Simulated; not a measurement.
Species: Ar3+. Configuration: [Ne] 3s2 3p3.

Method: Dirac Kohn-Sham, PBE, spin-unpolarised, spherical densities, point nucleus; open shells are shared between the two j in proportion to 2j + 1; speed of light set to 1370.36 atomic units (10 times the physical value, a model run); computed with a radial shooting solver on a logarithmic mesh with Libxc functionals.

Energy parts (eV):
| part | energy |
|---|---|
| total | -14262.997 |
| kinetic | 14249.775 |
| electron-nucleus | -33264.804 |
| Hartree | 5548.938 |
| exchange-correlation | -796.906 |

Orbitals (lengths in bohr, moments of r in powers of bohr):
orbital  occ.  eigenvalue (eV)      <r^4>  small-component weight
1s1/2       2        -3156.510  0.0002561                4.10e-05
2s1/2       2        -342.8264    0.07490                6.59e-06
2p1/2       2        -278.0643    0.06508                6.38e-06
2p3/2       4        -278.0421    0.06509                6.38e-06
3s1/2       2         -65.2899      5.800                1.31e-06
3p1/2       1         -49.9341      8.478                1.12e-06
3p3/2       2         -49.9316      8.480                1.12e-06

The highest occupied level is 3p3/2 at -49.932 eV. The density falls to 0.001 e/bohr^3 at r = 2.98 bohr.

The run behind this took 0.15 s on one thread (processor not recorded).
